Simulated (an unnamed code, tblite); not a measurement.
Cost and result up the ladder for triphenylsulfonium tris(triflyl)methide (C22H15F9O6S4) (56 atoms). Charge 0, multiplicity 1. Geometry: PBE-D4/def2-SVP.

Cartesian coordinates in Å:
```
O 3.020 -2.098 -2.591
S 1.900 -1.171 -2.355
O 1.963 -0.210 -1.217
C 0.418 -2.080 -2.344
S -1.062 -1.240 -2.040
O -0.794 0.203 -2.328
O -1.747 -1.601 -0.768
C -2.318 -1.725 -3.423
F -1.687 -2.195 -4.497
F -2.953 -0.585 -3.746
F -3.209 -2.601 -2.976
S 0.400 -3.816 -2.432
O 1.373 -4.356 -3.392
O -1.029 -4.205 -2.438
C 1.036 -4.414 -0.734
F 0.049 -4.323 0.182
F 2.071 -3.672 -0.312
F 1.415 -5.690 -0.836
C 1.824 -0.054 -3.929
F 2.997 -0.175 -4.560
F 0.841 -0.438 -4.744
F 1.648 1.228 -3.581
C 1.950 -1.823 3.598
C 1.116 -2.374 2.612
C 0.483 -1.544 1.678
C 0.694 -0.159 1.770
S -0.124 0.796 0.488
C -1.781 1.062 1.131
C -2.765 1.275 0.150
C -4.084 1.493 0.569
C -4.407 1.473 1.936
C -3.412 1.231 2.897
C -2.084 1.020 2.500
C 0.625 2.433 0.570
C 0.169 3.425 1.454
C 0.795 4.679 1.434
C 1.850 4.929 0.541
C 2.281 3.927 -0.343
C 1.667 2.666 -0.345
C 1.529 0.416 2.738
C 2.158 -0.436 3.660
H 2.453 -2.483 4.322
H 0.965 -3.461 2.546
H -0.169 -1.957 0.892
H -2.495 1.235 -0.916
H -4.870 1.658 -0.183
H -5.447 1.635 2.256
H -3.671 1.197 3.966
H -1.299 0.810 3.241
H -0.668 3.229 2.139
H 0.449 5.468 2.119
H 2.333 5.918 0.528
H 3.098 4.126 -1.052
H 1.983 1.863 -1.028
H 1.699 1.501 2.766
H 2.821 -0.008 4.427
```

The unnamed code on 4 threads of AMD EPYC 7R13 on a shared host and a share (37 GiB) of an NVIDIA H100 80GB HBM3; xTB runs through tblite. Times are rough, summed over both states, and most runs start from the orbitals of an earlier one. PBE0-D4/def2-SVP serves as the yardstick here, not as an exact answer. The other state is a triplet.

The xTB rows come from tblite. Single mean-field runs in def2-SVP are fitted with def2-universal-jkfit. HOMO above LUMO, or a gap near zero within one spin, warns that the state may not be the lowest or that an electron is smeared out.

xTB has no spin-polarisation term.

```json
{"level": "PBE-D4/def2-SVP (with forces)", "functions": "665", "vertical triplet (eV)": "3.74", "difference from PBE0-D4/def2-SVP (eV)": "-0.30", "remarks": "gap within one spin near zero (triplet)"}
{"level": "GFN1-xTB", "functions": "214", "vertical triplet (eV)": "3.84", "difference from PBE0-D4/def2-SVP (eV)": "-0.20", "remarks": "–"}
{"level": "PBE0-D4/def2-SVP", "functions": "665", "vertical triplet (eV)": "4.04", "difference from PBE0-D4/def2-SVP (eV)": "0.00", "remarks": "–"}
{"level": "GFN2-xTB", "functions": "199", "vertical triplet (eV)": "3.80", "difference from PBE0-D4/def2-SVP (eV)": "-0.24", "remarks": "–"}
```

Q: Estimate how long each takes.

A: PBE-D4/def2-SVP (with forces) 17 s; PBE0-D4/def2-SVP 23 s. On shared hardware such times vary by a factor of up to 3.

Wall times with 56 atoms in the input: PBE-D4/def2-SVP single point in the unnamed code (2 runs), 6 to 11 s each on one NVIDIA H100 GPU, with 4 threads; PBE0-D4/def2-SVP single point in the unnamed code (2 runs), 7.5 to 16 s each on one NVIDIA H100 GPU, with 4 threads. They ran on 4 threads of AMD EPYC 7R13, plus one NVIDIA H100 GPU. The machines and some GPUs were shared, so the times are rough. The unnamed code was a development build.
